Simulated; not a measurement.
Start from `C=C[CH2][GeH3]` and change one atom or group to get `C=CC[SiH2]F`.

PBE0-D4/def2-TZVP geometries, multiplicity 1. Each molecule was computed in one conformer, which needn't be the lowest.

Scalar relativity is left out up to krypton.

| property | `C=C[CH2][GeH3]` |
| --- | --- |
| HOMO–LUMO gap (ωB97M-V/def2-TZVPP) / eV | 11.41 |
| HOMO–LUMO gap (PBE0/def2-TZVPP) / eV | 7.22 |
| size of the dipole moment (B3LYP/def2-TZVPP) / D | 0.51 |
| ideal-gas entropy at 298 K and 1 bar (rigid rotor, harmonic PBE0-D4/def2-TZVP) / J/(mol·K) | 333 |
| LUMO energy (B3LYP/def2-TZVPP) / eV | -0.13 |
| LUMO energy (ωB97M-V/def2-TZVPP) / eV | 2.13 |

(1) Give the same properties after the change, and the shifts. (Estimate.)

Results:

(1) The program gave:
```json
{"property": "HOMO–LUMO gap (ωB97M-V/def2-TZVPP) / eV", "`C=CC[SiH2]F`": "11.40", "shift": "-0.01"}
{"property": "HOMO–LUMO gap (PBE0/def2-TZVPP) / eV", "`C=CC[SiH2]F`": "7.20", "shift": "-0.02"}
{"property": "size of the dipole moment (B3LYP/def2-TZVPP) / D", "`C=CC[SiH2]F`": "1.40", "shift": "0.89"}
{"property": "ideal-gas entropy at 298 K and 1 bar (rigid rotor, harmonic PBE0-D4/def2-TZVP) / J/(mol·K)", "`C=CC[SiH2]F`": "342", "shift": "9"}
{"property": "LUMO energy (B3LYP/def2-TZVPP) / eV", "`C=CC[SiH2]F`": "-0.43", "shift": "-0.30"}
{"property": "LUMO energy (ωB97M-V/def2-TZVPP) / eV", "`C=CC[SiH2]F`": "1.78", "shift": "-0.35"}
```

Dipoles are sizes alone; their direction can turn.

B3LYP here is the variant with VWN-RPA as its local correlation; programs differ in this.

Positive LUMOs are unbound, so they and the gaps depend on the basis.

Wall-clock times of runs on species here (12 atoms): PBE0-D4/def2-TZVPP single point (2 runs), 2.1 to 4.6 s each on 2 to 4 threads; PBE0-D4/def2-TZVP vibrational analysis (2 runs), 81 s to 1.8 min each on 2 to 4 threads, plus one NVIDIA H100 GPU for one of the runs. They ran on AMD EPYC 7R13 or Intel Xeon Platinum 8488C. The hosts and some GPUs were shared, so the times are rough. The program was a development build.
